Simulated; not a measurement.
input.yaml

```yaml
crystal:
  periodic: [false, false, false]
  atoms:
    - { symbol: Ta, position_ang: [0.0, 0.0, 0.0] }
    - { symbol: O, position_ang: [2.37, 0.0, 0.0] }
    - { symbol: H, position_ang: [2.7071, -0.5308, 0.7903] }
    - { symbol: F, position_ang: [0.0, 0.0, 1.93] }
    - { symbol: Cl, position_ang: [0.0, 0.0, -2.47] }
    - { symbol: F, position_ang: [-0.965, 1.6714, 0.0] }
    - { symbol: F, position_ang: [-0.965, -1.6714, 0.0] }
    - { symbol: P, position_ang: [0.8892, 2.1257, -1.6258] }
    - { symbol: H, position_ang: [1.9456, 1.6742, -2.4605] }
    - { symbol: H, position_ang: [-0.185, 2.5878, -2.4313] }
    - { symbol: H, position_ang: [2.1346, 1.0749, -0.8221] }
basis:
  gaussian: { orbitals: def2-SVP }
hamiltonian:
  xc: lda
relax:
  f_tol: 0.15
  max_steps: 25
  restrain:
    - { distance: [0, 7], at: 2.52, k: 30.0 }
    - { distance: [10, 1], at: 1.01, k: 30.0 }
    - { distance: [0, 1], at: 3.22, k: 30.0 }
    - { distance: [10, 7], at: 2.62, k: 30.0 }
```

Run as:

```bash
$ dft run input.yaml --threads 4 --pin off --max-ram 5120MiB --backend cpu --events-out ev --progress --plain --runs-dir out
```

Hardware: 4 threads of Intel(R) Xeon(R) Platinum 8259CL CPU @ 2.50GHz (Skylake/Cascade Lake), on a shared host.

**Question.** Roughly how long does this run take, and how much memory?

**Answer.** 58 s, with a peak of 0.26 GiB, for 20 ionic steps.
